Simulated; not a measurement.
`B[Si](C)(N)O` → `BC` + `N[Si]O`  (silylene formation by 1,1-elimination)

Program: an electronic-structure code. Geometries: PBE0-D4/def2-TZVP. ΔE: electronic, gas phase. CBS: MP2 limit from def2 TZ/QZ plus the TZ coupled-cluster correction, frozen cores. This one scheme is used for every species. Functionals use def2-TZVPP. Each species was taken in one conformer, which may not be the lowest.

CCSD(T)/CBS gives +1.08 eV.

Q: Another level gave +0.92 eV. Which?
A. revPBE-D4/def2-TZVPP
B. B2PLYP/def2-TZVPP
C. LDA (SPW92)/def2-TZVPP
D. ωB97X-V/def2-TZVPP

A: B. B2PLYP 0.92, ωB97X-V 1.14, LDA (SPW92) 1.19, revPBE-D4 1.01 eV.

Q: What do rigid-rotor, harmonic-oscillator terms from PBE0-D4/def2-TZVP frequencies (298.15 K, 1 bar) make of the CCSD(T)/CBS value? (An estimate is asked.)

A: Computed: ΔZPE = -0.05 eV, ΔH = +1.03 eV, ΔS = 152 J/(mol·K), ΔG = +0.56 eV.

Largest T1 diagnostic among the species: 0.014.

From BLYP to BHLYP (50 % exact exchange), in def2-TZVPP and without D4, ΔE moves by +0.35 eV. Leaving LDA and LC-ωPBE aside and taking each functional with its dispersion term where it has one, the values, not all of them listed here, spread over 0.38 eV, from BLYP-D4 to r2SCAN0-D4. LDA lies +0.28 eV from PBE without D4. The D4 term adds +0.18 eV with B3LYP and +0.10 eV with PBE0; it sums over pairs of atoms, weighted by their polarisabilities, and B3LYP, whose exchange is more repulsive, gets the larger term.

B3LYP here is the variant with VWN-RPA as its local correlation; programs differ in this.

CCSD(T)/CBS has its own doubt, a few kJ/mol and more with outer-core shells, so smaller differences from it don't rank the levels.

Wall times of runs on species here (6 to 13 atoms): revPBE-D4/def2-TZVPP single point (3 runs), 1.2 to 3.3 s each; PBE0-D4/def2-TZVPP single point (3 runs), 1.3 to 4 s each; wB97X-V/def2-TZVPP single point (3 runs), 3.7 to 11 s each; PBE0-D4/def2-TZVP vibrational analysis (3 runs), 38 s to 3 min each. They ran on 2 to 4 threads of AMD EPYC 7R13 or virtual AMD Turin (where recorded). Some hosts were shared, and the program was a development build.
